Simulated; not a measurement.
Results at the PBE0-D4/def2-TZVP geometry: LUMO energy (PBE0/def2-TZVPP) 0.03 eV; HOMO–LUMO gap (PBE0/def2-TZVPP) 7.00 eV; HOMO–LUMO gap (ωB97M-V/def2-TZVPP) 10.93 eV.

Each molecule was computed in one conformer, which needn't be the lowest.

Q: Which molecule gave them?
A. `O[Si@H]1[SbH][C@@H]1Cl`
B. `F[C]1(F)[GaH][SbH]1`
C. `F[SiH2]CS`
D. `C1=N[AsH]O1`

A: C. The others give `C1=N[AsH]O1`: -1.83, 6.08, 10.34; `O[Si@H]1[SbH][C@@H]1Cl`: -1.26, 5.49, 9.17; `F[C]1(F)[GaH][SbH]1`: -2.00, 4.15, 7.79.

Wall times of runs on species here: PBE0-D4/def2-TZVP vibrational analysis (4 runs), 69 s to 2.5 min each. They ran on 2 to 4 threads of AMD EPYC 7B13 or Arm Neoverse V2 (where recorded). Some shared hosts; development build.
